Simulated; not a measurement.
`BC(=C)C[SiH3]` + `[NH2][GeH3]` → `B[NH][GeH3]` + `C=CC[SiH3]` at 600 K and 1 bar (ligand exchange at a B–C bond).

Calculated with an electronic-structure code (gas phase, PBE0-D4/def2-TZVP geometries, no zero-point term in ΔE). CBS: MP2 limit from def2 TZ/QZ plus the TZ coupled-cluster correction, frozen cores. For Ge outer-core shells are correlated without core-valence functions, which leaves a few kJ/mol of doubt a bond. Scalar relativity is left out up to krypton. Each species was taken in one conformer, which may not be the lowest.

```
        species  CCSD(T)/CBS energy (Eh)  H − E (kJ/mol)  S (J/(mol·K))
`BC(=C)C[SiH3]`               -433.40433           350.0          462.4
  `[NH2][GeH3]`              -2133.81884           167.5          333.3
  `B[NH][GeH3]`              -2159.24687           211.1          380.1
   `C=CC[SiH3]`               -408.02402           308.0          410.2
```

H − E and S are ideal-gas, rigid-rotor, harmonic terms from PBE0-D4/def2-TZVP, for one conformer and one mirror image of each species. 1 Eh = 2625.50 kJ/mol, R = 8.31446 J/(mol·K).

Task: By hand: ΔE, ΔH, ΔS and ΔG.

Result: ΔE = (-2159.24687) + (-408.02402) − (-433.40433) − (-2133.81884) = -0.04772 Eh = -125.3 kJ/mol. Δ(H − E) = 211.1 + 308.0 − 350.0 − 167.5 = 1.6, so ΔH = -123.7 kJ/mol. ΔS = 380.1 + 410.2 − 462.4 − 333.3 = -5.4 J/(mol·K). ΔG = -123.7 − 600 × (-5.4)/1000 = -120.5 kJ/mol.

Task: By hand: the equilibrium constant, and the temperature at which ΔG would vanish if ΔH and ΔS stayed fixed.

Result: log₁₀ K = −ΔG/(RT ln 10) = 10.5. ΔG = 0 at ΔH/ΔS = 22907 K, far beyond where these terms or the molecules hold.

The number of gas molecules stays the same, so ΔS is small and ΔH decides. A doubt of 5 kJ/mol in ΔE shifts log₁₀ K by 0.4 here. Other conformers and mirror images would add mixing entropy, several J/(mol·K) or more a flexible species. These are equilibria of isolated gas molecules and say nothing of rates. Largest T1 diagnostic: 0.013 (customary marks: 0.02 for closed shells, 0.045 for open ones).

Wall-clock times of runs on species here (7 to 14 atoms): PBE0-D4/def2-TZVP relaxation (4 runs), 9 to 39 s each; PBE0-D4/def2-TZVP vibrational analysis (4 runs), 38 s to 3.2 min each. They ran on 2 to 4 threads of Arm Neoverse N1 or Intel Xeon 6975P-C (where recorded). Some hosts were shared, so the times are rough. The program was a development build.
